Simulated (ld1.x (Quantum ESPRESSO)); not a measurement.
## Scattering properties, RRKJ potential for Ne

| Item | Value |
| --- | --- |
| Element | Ne |
| Generator | ld1.x (Quantum ESPRESSO) 7.5 |
| Type | norm-conserving RRKJ (Kleinman–Bylander form) |
| Functional | LDA (PZ) |
| Relativity | scalar-relativistic |
| Frozen core | [He] |
| Valence charge | 8 |
| Reference configuration | 2s2 2p5.5 (charge +0.5) |
| Partial waves | 2s (bound): rc 0.65 bohr; 2p (bound): rc 1.45 bohr; 3d channel at 0.35 Ry: rc 1.45 bohr |
| Local potential | the d channel |
| Core correction | Bessel-smoothed model core, default radius (core density twice the valence density) |

The phase is arctan(r·u′/u) with u = r·R(r), unwrapped; energies in Ry, scanned from -5 to 5 Ry. A pole is an energy at which the radial function vanishes at the test radius. The pseudo phase is shifted by a multiple of π to meet the all-electron one at the reference energy, and phase errors are pseudo minus all-electron; the curves can meet again beyond the range given. Levels narrower than the energy grid can be missing from the lists of poles.

```tsv
channel	radius (bohr)	reference energy (Ry)	poles, all-electron	poles, pseudo	unbroken range about the reference energy with phases within 0.05 rad	phase error 1 Ry above the reference energy (rad)
s	1.59	-3.33	-2.62	-2.62	below 2.9	-0.000
p	1.59	-1.65	-0.90	-0.89	below 2.2	+0.005
d	1.59	0.35	none	none	the whole range	+0.000
```

Phases in the p channel:

```csv
E (Ry),all-electron,pseudo
-5.00,1.248,1.250
-4.48,1.218,1.220
-3.96,1.176,1.179
-3.44,1.111,1.113
-2.92,0.987,0.992
-2.40,0.663,0.669
-1.88,-0.501,-0.499
-1.36,-1.351,-1.350
-0.84,-1.589,-1.586
-0.32,-1.702,-1.695
0.20,-1.777,-1.768
0.72,-1.842,-1.827
1.24,-1.907,-1.886
1.76,-1.982,-1.949
2.28,-2.079,-2.026
2.80,-2.214,-2.126
3.32,-2.420,-2.265
3.84,-2.748,-2.473
4.36,-3.216,-2.786
4.88,-3.683,-3.207
```

Run time: the calculation behind this took 0.97 s on one thread (processor not recorded).
